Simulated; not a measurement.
Results of a calculation; reference values are marked as such.
Species: the helium ion He+. Configuration: 1s0.75 2s0.25 (fractional occupations, a model configuration). Level of theory: non-relativistic Kohn-Sham, BP86, spin-polarised, spherical densities, point nucleus; open shells are filled with parallel spins first (a radial shooting solver on a logarithmic mesh with Libxc functionals).

Normalised radial functions P(r) = r R(r), r in bohr:

| r | 1s up | 2s up |
|---|---|---|
| 0.0408 | 0.2199 | 0.0611 |
| 0.04943 | 0.2617 | 0.0727 |
| 0.06038 | 0.3126 | 0.0868 |
| 0.07316 | 0.3691 | 0.1024 |
| 0.08864 | 0.4333 | 0.1201 |
| 0.1083 | 0.5084 | 0.1406 |
| 0.1312 | 0.5877 | 0.1621 |
| 0.159 | 0.6728 | 0.1847 |
| 0.1942 | 0.7645 | 0.2084 |
| 0.2352 | 0.8513 | 0.2297 |
| 0.285 | 0.9312 | 0.2471 |
| 0.3482 | 0.9990 | 0.2579 |
| 0.4218 | 1.0404 | 0.2572 |
| 0.5111 | 1.0494 | 0.2409 |
| 0.6243 | 1.0161 | 0.2025 |
| 0.7564 | 0.9391 | 0.1411 |
| 0.9166 | 0.8201 | 0.0538 |
| 1.119 | 0.6622 | -0.0624 |
| 1.356 | 0.4958 | -0.1909 |
| 1.657 | 0.3305 | -0.3290 |
| 2.007 | 0.1993 | -0.4495 |
| 2.432 | 0.1053 | -0.5389 |
| 2.971 | 0.0456 | -0.5748 |
| 3.6 | 0.0166 | -0.5392 |
| 4.362 | 0.0047 | -0.4405 |
| 5.327 | 0.0009 | -0.3012 |
| 6.455 | 0.0001 | -0.1741 |
| 7.822 | 0.0000 | -0.0824 |
| 9.553 | 0.0000 | -0.0294 |
| 11.58 | 0.0000 | -0.0082 |

1s up: eigenvalue -46.180 eV, 0 radial nodes, <r> = 0.737 bohr, 90 % of the charge inside 1.31 bohr. 2s up: eigenvalue -8.211 eV, 1 radial node at r = 1.01 bohr, <r> = 3.44 bohr, 90 % of the charge inside 5.23 bohr.

Timing: the calculation behind this took 0.06 s (wall time) on one thread (processor not recorded).
